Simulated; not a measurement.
All-electron atom: I4+ in [Kr] 4d10 5s2 5p1.

All-electron calculation, Dirac Kohn-Sham, PBE, spin-unpolarised, spherical densities, finite nucleus; open shells fill j = l - 1/2 first; Fermi nuclear charge, rms radius 4.75 fm. Program: a radial shooting solver on a logarithmic mesh with Libxc functionals.

Energy parts (hartree):
part                        energy
total                  -7115.16028
kinetic                 7541.54306
electron-nucleus      -17211.17925
Hartree                 2734.70280
exchange-correlation    -180.22688

Orbitals (lengths in bohr, moments of r in powers of bohr):
orbital  occ.  eigenvalue (hartree)      <r>
1s1/2       2             -1212.882  0.02722
2s1/2       2             -188.7476   0.1167
2p1/2       2             -177.2014  0.09846
2p3/2       4             -166.2225   0.1041
3s1/2       2             -39.42605   0.3137
3p1/2       2             -34.65091   0.3040
3p3/2       4             -32.58453   0.3155
3d3/2       4             -24.17057   0.2864
3d5/2       6             -23.73602   0.2901
4s1/2       2              -8.27965   0.7393
4p1/2       2              -6.61174   0.7716
4p3/2       4              -6.20828   0.7994
4d3/2       4              -3.52183   0.9062
4d5/2       6              -3.45798   0.9169
5s1/2       2              -2.10739    1.786
5p1/2       1              -1.67785    1.992
5p3/2       0              -1.61867    2.055

The highest occupied level is 5p1/2 at -45.657 eV. The electron density at the nucleus is 2.491e+05 e/bohr^3. The density falls to 0.001 e/bohr^3 at r = 3.37 bohr.

Run on one thread of a shared host, so times are rough (Intel(R) Xeon(R) Platinum 8259CL CPU @ 2.50GHz): 0.17 s of CPU time, 0.17 s wall, 14 iterations on 2189 mesh points.
